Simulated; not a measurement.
Numerical settings for the rutherfordium ion Rf+, [Rn] 5f14 6d1 7s2. Method: scalar-relativistic Kohn-Sham, PBE, spin-polarised, spherical densities, finite nucleus; open shells are filled with parallel spins first (spin-orbit coupling, left out, can overturn this in heavy ions); Fermi nuclear charge, rms radius 5.95 fm (estimated from 0.836 A^(1/3) + 0.57 fm); computed with a radial shooting solver on a logarithmic mesh with Libxc functionals. The defaults (mesh step 0.008 in ln r, mesh end at 40 bohr or more with all orbitals vanishing there, Anderson mixing 0.5 over 9 steps, residual threshold near 1e-9 with the energy settled to 1e-9 hartree or 1e-11 of itself, here a cap of 83 iterations) give E = -38460.689 hartree and 6d at -9.660 eV in 16 iterations. Run on one thread of a shared host, so times are rough (Intel(R) Xeon(R) 6975P-C): 0.31 s of CPU time, 0.31 s wall, 16 iterations on 2398 mesh points. Changes against that run (0 stands for a change within the tolerance of the run):

| setting | iterations | converged | E (mhartree) | e(6d) (meV) | CPU (s) |
|---|---|---|---|---|---|
| mesh step in ln r 0.2 | 4 | no | diverged | - | 0.01 |
| mesh step in ln r 0.005 | 16 | yes | 0 | 0 | 0.48 |
| mesh step in ln r 0.02 | 16 | yes | +0.00279 | 0 | 0.13 |
| mesh end (bohr) 5 | 15 | yes | +116 | +2e+03 | 0.28 |
| mesh end (bohr) 400 | 16 | yes | 0 | 0 | 0.32 |
| residual threshold 0.001 | 11 | yes | 0 | -0.176 | 0.24 |
| residual threshold 0.1 | 11 | yes | 0 | -0.176 | 0.24 |
| mixing 0.2 | 18 | yes | 0 | 0 | 0.37 |
| linear mixing, mixing 1 | 83 | no | +7.64e+05 | -1.32e+06 | 4.9 |
| linear mixing, mixing 0.8 | 83 | no | +5.12e+04 | -2.07e+05 | 3.1 |
| mixing history 2 | 24 | yes | 0 | 0 | 0.42 |
| iteration cap 5 | 5 | no | +12.1 | +282 | 0.13 |

Settings that end as converged yet miss the energy by more than 1 mhartree: mesh end (bohr) 5 (+0.116 hartree). A mesh that ends early acts as a hard wall.
